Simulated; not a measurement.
Program: an electronic-structure code. Geometries: PBE0-D4/def2-TZVP. ΔE: electronic, gas phase. CBS: MP2 limit from def2 TZ/QZ plus the TZ coupled-cluster correction, frozen cores. Functionals use def2-TZVPP. B3LYP here is the variant with VWN-RPA as its local correlation; programs differ in this. HSE06 is defined as in plane-wave codes. Each species was taken in one conformer, which may not be the lowest.

Consider the redistribution: `F[CH]([SiH3])[Al]([F])[Cl]` + `BO[Si](O)(O)O` → `O[Si](O)(O)[O][Al]([F])[Cl]` + `BC(F)[SiH3]`.

| level | ΔE (kJ/mol) | difference from CCSD(T)/CBS |
| --- | --- | --- |
| revPBE-D4 | -46.2 | 7.3 |
| HSE06-D4 | -50.3 | 3.2 |
| CAM-B3LYP-D4 | -51.0 | 2.5 |
| ωB97M-V | -49.8 | 3.7 |
| B2PLYP | -51.4 | 2.1 |
| PBE | -44.8 | 8.7 |
| r2SCAN | -55.9 | -2.4 |
| B3LYP | -48.7 | 4.8 |
| r2SCANh | -56.7 | -3.2 |
| BHLYP | -54.3 | -0.8 |
| CAM-B3LYP | -50.6 | 2.9 |
| HF/def2-TZVPP | -56.8 | -3.3 |
| MP2/def2-TZVPP | -55.6 | -2.1 |
| SCS-MP2/def2-TZVPP | -53.8 | -0.3 |
| CCSD/def2-TZVPP | -54.9 | -1.4 |
| SCS-MP2/def2-QZVPP | -54.4 | -0.9 |
| CCSD(T)/CBS | -53.5 | 0 |

Largest T1 diagnostic among the species: 0.013.

From PBE to PBE0 (25 % exact exchange), in def2-TZVPP and without D4, ΔE moves by −5.4 kJ/mol. Leaving LDA and LC-ωPBE aside and taking each functional with its dispersion term where it has one, the values, not all of them listed here, spread over 13.0 kJ/mol, from r2SCAN0-D4 to BLYP-D4. LDA lies −3.6 kJ/mol from PBE without D4. At CCSD(T), def2-SVP lies +16.0 kJ/mol from the extrapolated value and def2-TZVPP +0.5 kJ/mol.

CCSD(T)/CBS has its own doubt, a few kJ/mol and more with outer-core shells, so smaller differences from it don't rank the levels.

Wall-clock times of runs on species here (10 to 11 atoms): revPBE-D4/def2-TZVPP single point (4 runs), 2.2 to 7 s each on 2 to 4 threads; CCSD(T)/def2-TZVPP single point (4 runs), 11 s to 4.6 min each on 2 to 4 threads, plus one NVIDIA H100 GPU for one of the runs. They ran on Arm Neoverse V1 or Arm Neoverse V2 (where recorded). Some hosts and some GPUs were shared with other jobs. The program was a development build.
